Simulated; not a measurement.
Task: The table gives one normalised radial function P(r) = r R(r) of Np10+ in [Hg] 5f1 6p2 (r in bohr). Calculated with a radial shooting solver on a logarithmic mesh with Libxc functionals: non-relativistic Kohn-Sham, r2SCAN, spin-polarised, spherical densities, point nucleus; open shells are filled with parallel spins first (spin-orbit coupling, left out, can overturn this in heavy ions); meta-GGA in the generalised Kohn-Sham scheme; relativity is left out, which matters for an element this heavy.

r,P
0.0008291,0.0000
0.001277,0.0000
0.001967,0.0001
0.00303,0.0003
0.004668,0.0011
0.00719,0.0036
0.01107,0.0116
0.01706,0.0354
0.02628,0.0976
0.04047,0.2310
0.06284,0.4296
0.0968,0.4966
0.1491,0.0857
0.2297,-0.6242
0.3538,-0.4599
0.5449,0.7762
0.8394,1.2656
1.293,0.5739
1.991,0.0793
3.068,0.0024
4.725,0.0000

Which n and l does it have? It may be an empty orbital.

Result: n = 5, l = 2: the number of nodes gives n - l - 1 = 2, the rise at small r (about r^(l+1)) gives l, and the extent must fit the shell. The curve is that of 5d down; the table hardly tells the two spins apart. 5d down: eigenvalue -252.90 eV, 2 radial nodes at r = 0.157, 0.422 bohr, <r> = 0.835 bohr, 90 % of the charge inside 1.20 bohr.

The run behind this took 0.29 s on one thread (processor not recorded).
